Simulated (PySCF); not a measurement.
## Ionisation energy of Mt⁹⁷⁺ by level of theory

Mt⁹⁷⁺ [Ne] 3s2 → Mt⁹⁸⁺ [Ne] 3s1 [3s1/2^1, M_J = 1/2], as a difference of total energies. Computed with PySCF 2.14 in an even-tempered Gaussian basis (17 s from 48 bohr⁻², ratio 2.4; 15 p from 63 bohr⁻², ratio 2.4; 4 d from 200 bohr⁻², ratio 2.6; 4 f from 300 bohr⁻², ratio 2.6), with the two-component X2C-1e Hamiltonian. Correlated levels: 1s2 frozen; the 44 highest virtual spinors dropped. "Screened" scales the spin-orbit matrix elements by Boettger's factors to mimic the two-electron term; Breit and QED terms are absent.

```csv
method,ionisation energy (eV)
GHF (spin-free),18707.7
GMP2 (spin-free),18710.5
GHF (screened spin-orbit),18698.6
GMP2 (screened spin-orbit),18703.0
```

Problem. How much does correlation contribute at GMP2 (screened spin-orbit)?

Solution. 18703.0 − (18698.6) = 4.4 eV, measured against GHF (screened spin-orbit).

Breit and QED terms and the two-electron picture change are absent.

For comparison: 18700 ± 400 eV (theoretical estimate listed by NIST; NIST Atomic Spectra Database, ionization energies).
